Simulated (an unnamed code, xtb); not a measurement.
One start, two levels: C3H2S3 (intended: SMILES S=c1sccs1), every atom displaced at random, sigma 0.10 A.

```xyz
8

S      0.0643     2.5984    -1.4152
C     -0.0395     1.2912    -0.9655
S      1.1049     0.1212    -0.7545
C      0.7260    -0.8636     0.3094
C     -0.6569    -0.6981     0.8773
S     -1.2247     0.8649     0.1647
H      1.1858    -1.9422     0.4233
H     -1.1598    -1.3718     1.3603
```
Charge 0, spin multiplicity 1.

With GFN2-xTB in xtb 6.7.1 the first stationary point (minimum) lies 112.7 kcal/mol below the start; the intended bonds are there; point group C2v.

Q: What does B3LYP (VWN5)-D3(BJ)/def2-TZVP, restricted (unnamed code) give from the same start?

A: The same connectivity: the first stationary point (minimum) lies 112.2 kcal/mol below the start; the intended bonds are there; point group C2v.
Bonds (Å): S1–C2 1.637, C2–S3 1.752, C2–S6 1.752, S3–C4 1.735, C4–C5 1.339, C4–H7 1.080, C5–S6 1.735, C5–H8 1.080; angles (°): S1–C2–S3 124.2, S1–C2–S6 124.2, S3–C2–S6 111.5, C2–S3–C4 97.6, S3–C4–C5 116.7, S3–C4–H7 118.4, C5–C4–H7 124.9, C4–C5–S6 116.7, C4–C5–H8 124.9, S6–C5–H8 118.4, C2–S6–C5 97.6.  Bonds are judged by distance (1.2 times the sum of covalent radii, 1.32 for bridging hydrogen, 1.5 where pieces are held stiffly; atoms across a flat four-ring of two O, N, S or halogen bridges, and doubly bridged s-block atoms, are not joined).
